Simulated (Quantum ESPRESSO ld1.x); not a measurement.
Input (ld1.x (Quantum ESPRESSO 7.5)):

```
 &input
    zed=84.0,
    iswitch=1,
    rel=2,
    dft='BLYP',
    config='[Ar] 3d10 4s2 4p5',
    rel_dist='average',
    verbosity='high',
    lsmall=.true.,
    prefix='ld1',
    max_out_wfc=37,
    file_charge='ld1.rho',
 /
```

Command: `OMP_NUM_THREADS=1 ld1.x < ld1.in > ld1.out`

It prints, in part:

```
     Program LD1 v.7.5 starts

     --------------------------- All-electron run ----------------------------

     dirac relativistic calculation

     atomic number is 84.00
     dft =BLYP   lsd =0 sic =0 latt =0  beta=0.20 tr2=1.0E-14
     Exchange-correlation= BLYP
                           (   1   3   1   3   0   0   0)
     mesh =2131 r(mesh) = 100.40211 a.u. xmin = -8.00 dx = 0.00800
     1 Ry =  13.60569312 eV, c = 137.03599908

     n l j   nl                  e(Ry)          e(Ha)          e(eV)
     Spin orbit split results
     1 0 0.5 1S 1( 2.00)   -7033.277043267   -3516.638521634 -95692.6090997
     2 0 0.5 2S 1( 2.00)   -1422.117190640    -711.058595320 -19348.8900808
     2 1 0.5 2P 1( 2.00)   -1374.555727104    -687.277863552 -18701.7834034
     2 1 1.5 2P 1( 4.00)   -1193.582004192    -596.791002096 -16239.5104662
     3 0 0.5 3S 1( 2.00)    -479.739767016    -239.869883508  -6527.1920489
     3 1 0.5 3P 1( 2.00)    -458.842623828    -229.421311914  -6242.8719316
     3 1 1.5 3P 1( 4.00)    -416.754779918    -208.377389959  -5670.2376431
     3 2 1.5 3D 1( 4.00)    -383.656266532    -191.828133266  -5219.9094272
     3 2 2.5 3D 1( 6.00)    -374.662448608    -187.331224304  -5097.5423005
     4 0 0.5 4S 1( 2.00)    -227.260597008    -113.630298504  -3092.0379418
     4 1 0.5 4P 1( 1.67)    -218.115504324    -109.057752162  -2967.6126172
     4 1 1.5 4P 1( 3.33)    -204.172539645    -102.086269823  -2777.9089186
     Averaged results
     1 0     1S 1( 2.00)   -7033.277043267   -3516.638521634 -95692.6090997
     2 0     2S 1( 2.00)   -1422.117190640    -711.058595320 -19348.8900808
     2 1     2P 1( 6.00)   -1253.906578496    -626.953289248 -17060.2681119
     3 0     3S 1( 2.00)    -479.739767016    -239.869883508  -6527.1920489
     3 1     3P 1( 6.00)    -430.784061221    -215.392030611  -5861.1157393
     3 2     3D 1(10.00)    -378.259975778    -189.129987889  -5146.4891511
     4 0     4S 1( 2.00)    -227.260597008    -113.630298504  -3092.0379418
     4 1     4P 1( 5.00)    -208.820194538    -104.410097269  -2841.1434848

     final scf error:  7.8E-15 reached in  19 iterations

     Etot =  -41035.111087 Ry,  -20517.555544 Ha, -558311.128724 eV

     Ekin =   48822.051337 Ry,   24411.025669 Ha,  664257.848131 eV
     Encl =  -97204.605018 Ry,  -48602.302509 Ha,-1322536.026014 eV
     Eh   =    7960.183388 Ry,    3980.091694 Ha,  108303.812384 eV
     Exc  =    -612.740795 Ry,    -306.370398 Ha,   -8336.763225 eV

     normalization and overlap integrals

     s(1S/1S) =  1.000000  <r> =   0.0155  <r2> =    0.0003  r(max) =   0.0094
     LC norm =  0.89654630 + SC norm =  0.10345370 =  1.00000000
     s(2S/2S) =  1.000000  <r> =   0.0646  <r2> =    0.0050  r(max) =   0.0553
     LC norm =  0.97599434 + SC norm =  0.02400566 =  1.00000000
     s(2P/2P) =  1.000000  <r> =   0.0528  <r2> =    0.0035  r(max) =   0.0408
     LC norm =  0.97591940 + SC norm =  0.02408060 =  1.00000000
     s(2P/2P) =  1.000000  <r> =   0.0620  <r2> =    0.0047  r(max) =   0.0483
     LC norm =  0.97895894 + SC norm =  0.02104106 =  1.00000000
     s(3S/3S) =  1.000000  <r> =   0.1657  <r2> =    0.0315  r(max) =   0.1552
     LC norm =  0.99165237 + SC norm =  0.00834763 =  1.00000000
     s(3P/3P) =  1.000000  <r> =   0.1562  <r2> =    0.0285  r(max) =   0.1445
     LC norm =  0.99171883 + SC norm =  0.00828117 =  1.00000000
     s(3P/3P) =  1.000000  <r> =   0.1719  <r2> =    0.0343  r(max) =   0.1590
     LC norm =  0.99256500 + SC norm =  0.00743500 =  1.00000000
     s(3D/3D) =  1.000000  <r> =   0.1487  <r2> =    0.0258  r(max) =   0.1241
     LC norm =  0.99271775 + SC norm =  0.00728225 =  1.00000000
     s(3D/3D) =  1.000000  <r> =   0.1534  <r2> =    0.0273  r(max) =   0.1271
     LC norm =  0.99294055 + SC norm =  0.00705945 =  1.00000000
     s(4S/4S) =  1.000000  <r> =   0.3324  <r2> =    0.1245  r(max) =   0.3293
     LC norm =  0.99632045 + SC norm =  0.00367955 =  1.00000000
     s(4P/4P) =  1.000000  <r> =   0.3277  <r2> =    0.1219  r(max) =   0.3241
     LC norm =  0.99639128 + SC norm =  0.00360872 =  1.00000000
     s(4P/4P) =  1.000000  <r> =   0.3504  <r2> =    0.1391  r(max) =   0.3483
     LC norm =  0.99665724 + SC norm =  0.00334276 =  1.00000000

     LC charge = 34.45375631 + SC charge =  0.54624369 = 35.00000000

     ------------------------ End of All-electron run ------------------------
```

Run on one thread of a shared host, so times are rough (Intel(R) Xeon(R) Processor @ 2.60GHz): 0.47 s of CPU time, 0.89 s wall, 19 iterations on 2131 mesh points.
